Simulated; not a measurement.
Consider the redistribution: `CB(F)[CH2][AlH2]` + `O[SiH]([SiH3])Cl` → `[AlH2][SiH]([SiH3])Cl` + `CB(F)CO`.

Gas-phase electronic energies from the program, PBE0-D4/def2-TZVP geometries. CBS: MP2 limit from def2 TZ/QZ plus the TZ coupled-cluster correction, frozen cores. Functionals use def2-TZVPP. B3LYP here is the variant with VWN-RPA as its local correlation; programs differ in this. HSE06 is defined as in plane-wave codes. Each species was taken in one conformer, which may not be the lowest.

`CB(F)[CH2][AlH2]`:

Z-matrix (Å, degrees):
```
C
B 1 1.566
H 1 1.094 2 111.6
H 1 1.091 2 113.8 3 123.9
H 1 1.097 2 108.6 3 -116.5
F 2 1.346 1 116.6 3 42.3
C 2 1.538 1 125.8 3 -135.7
Al 7 1.963 2 110.4 1 86.9
H 7 1.093 2 113.4 1 -153.3
H 7 1.097 2 111.3 1 -27.2
H 8 1.586 7 120.3 2 113.5
H 8 1.587 7 119.2 2 -68.1
```

`O[SiH]([SiH3])Cl`:

```xyz
9

O     1.778    0.266    0.704
Si    0.436   -0.627    0.412
Si   -1.007    0.680   -0.878
Cl   -0.516   -1.110    2.183
H     2.481   -0.125    1.227
H     0.788   -1.937   -0.196
H    -0.363    1.040   -2.170
H    -1.356    1.916   -0.132
H    -2.241   -0.102   -1.150
```

`[AlH2][SiH]([SiH3])Cl`:

Z-matrix (Å, degrees):
```
Si
Si 1 2.343
Cl 1 2.084 2 107.3
Al 1 2.456 2 113.4 3 122.4
H 1 1.493 2 107.3 3 -114.2
H 2 1.489 1 109.1 3 175.5
H 2 1.486 1 111.1 3 54.9
H 2 1.488 1 109.7 3 -65.7
H 4 1.585 1 120.7 2 -111.9
H 4 1.588 1 118.5 2 66.6
```

`CB(F)CO`:

Z-matrix (Å, degrees):
```
C
B 1 1.563
H 1 1.095 2 110.0
H 1 1.095 2 109.8 3 -116.2
H 1 1.091 2 114.0 3 122.1
F 2 1.328 1 118.3 3 56.7
C 2 1.569 1 122.7 3 -123.3
O 7 1.410 2 113.2 1 -179.6
H 7 1.105 2 107.1 1 -55.4
H 7 1.105 2 107.0 1 56.4
H 8 0.959 7 108.8 2 -179.9
```

| level | ΔE (eV) | difference from CCSD(T)/CBS |
| --- | --- | --- |
| LDA (SPW92) | 2.16 | -0.17 |
| PBE-D4 | 2.08 | -0.25 |
| revPBE-D4 | 2.08 | -0.25 |
| BLYP-D4 | 2.22 | -0.11 |
| r2SCAN-D4 | 2.31 | -0.02 |
| B97M-V | 2.32 | -0.01 |
| PBE0-D4 | 2.15 | -0.18 |
| B3LYP-D4 | 2.26 | -0.07 |
| r2SCANh-D4 | 2.31 | -0.02 |
| r2SCAN0-D4 | 2.32 | -0.01 |
| HSE06-D4 | 2.14 | -0.19 |
| BHLYP-D4 | 2.32 | -0.01 |
| CAM-B3LYP-D4 | 2.33 | 0.00 |
| ωB97X-V | 2.25 | -0.08 |
| ωB97M-V | 2.37 | 0.04 |
| B2PLYP | 2.34 | 0.01 |
| PBE | 2.07 | -0.26 |
| revPBE | 2.03 | -0.30 |
| BLYP | 2.19 | -0.14 |
| r2SCAN | 2.31 | -0.02 |
| PBE0 | 2.14 | -0.19 |
| B3LYP | 2.25 | -0.08 |
| r2SCANh | 2.31 | -0.02 |
| r2SCAN0 | 2.32 | -0.01 |
| HSE06 | 2.14 | -0.19 |
| BHLYP | 2.32 | -0.01 |
| LC-ωPBE | 2.25 | -0.08 |
| HF/def2-SVP | 2.07 | -0.26 |
| MP2/def2-SVP | 2.26 | -0.07 |
| CCSD/def2-SVP | 2.07 | -0.26 |
| CCSD(T)/def2-SVP | 2.07 | -0.26 |
| HF/def2-TZVPP | 2.31 | -0.02 |
| SCS-MP2/def2-TZVPP | 2.41 | 0.08 |
| CCSD/def2-TZVPP | 2.31 | -0.02 |
| CCSD(T)/def2-TZVPP | 2.31 | -0.02 |
| HF/def2-QZVPP | 2.32 | -0.01 |
| MP2/def2-QZVPP | 2.50 | 0.17 |
| HF/CBS(def2) | 2.32 | -0.01 |
| MP2/CBS(def2) | 2.51 | 0.18 |
| CCSD/CBS(def2) | 2.33 | 0.00 |
| CCSD(T)/CBS | 2.33 | 0 |

Largest T1 diagnostic among the species: 0.012.

From BLYP to BHLYP (50 % exact exchange), in def2-TZVPP and without D4, ΔE moves by +0.13 eV. Leaving LDA and LC-ωPBE aside and taking each functional with its dispersion term where it has one, the values spread over 0.29 eV, from revPBE-D4 to ωB97M-V. LDA lies +0.08 eV from PBE without D4. At CCSD(T), def2-SVP lies −0.26 eV from the extrapolated value and def2-TZVPP −0.02 eV.

CCSD(T)/CBS has its own doubt, a few kJ/mol and more with outer-core shells, so smaller differences from it don't rank the levels.

Wall times of runs on species here (9 to 12 atoms): LC-wPBE/def2-TZVPP single point (3 runs), 1.7 to 5.5 s each; CCSD(T)/def2-SVP single point (4 runs), 3.7 to 4.2 s each; CAM-B3LYP-D4/def2-TZVPP single point (4 runs), 2.1 to 7 s each; r2SCANh-D4/def2-TZVPP single point (4 runs), 3 to 11 s each; wB97M-V/def2-TZVPP single point (4 runs), 7.5 to 24 s each; PBE0-D4/def2-TZVP vibrational analysis (4 runs), 92 s to 4.3 min each. They ran on 2 to 4 threads of various AMD EPYC and Arm Neoverse processors (where recorded). Some hosts were shared, so the times are rough. The program was a development build.
